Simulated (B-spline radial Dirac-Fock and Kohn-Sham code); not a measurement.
Successive ionisation energies of radon: Dirac-Fock against NIST

The computed values come from a radial B-spline solver: Dirac-Fock (average of configuration) total-energy differences with a finite nucleus, the Breit interaction including its frequency dependence, and self-energy and vacuum-polarisation corrections. Each value is the difference of the configuration-average energies of two neighbouring ions in their tabulated ground configurations. Correlation energy is missing from these numbers. NIST's values refer to the lowest levels; many for high charge states are themselves semi-empirical or theoretical. Where a p, d or f shell is open in either ion the computed value averages over both j values and all terms, while the table refers to the lowest levels; that difference holds spin-orbit splitting (largest in heavy or highly charged ions), term energies where several electrons share open shells, and correlation, and it can reach 10 % or more.

```
  ion  configuration  computed (eV)       NIST (eV)         kind  NIST − computed (eV)
Rn⁷⁶⁺   [He] 2s2 2p6        22707.3     21770 ± 110  theoretical               -937.26
Rn⁷⁷⁺   [He] 2s2 2p5        23130.4     22160 ± 120  theoretical               -970.37
Rn⁷⁸⁺   [He] 2s2 2p4        23557.1     22600 ± 120  theoretical               -957.11
Rn⁷⁹⁺   [He] 2s2 2p3        23987.5     22990 ± 140  theoretical               -997.47
Rn⁸⁰⁺   [He] 2s2 2p2        24421.5     26310 ± 150  theoretical              +1888.54
Rn⁸¹⁺   [He] 2s2 2p1        24859.1     26830 ± 160  theoretical              +1970.90
Rn⁸⁴⁺            1s2       110839.7  110846.3 ± 0.5  theoretical                 +6.64
Rn⁸⁵⁺            1s1       112841.5  112842.2 ± 0.7  theoretical                 +0.72
```
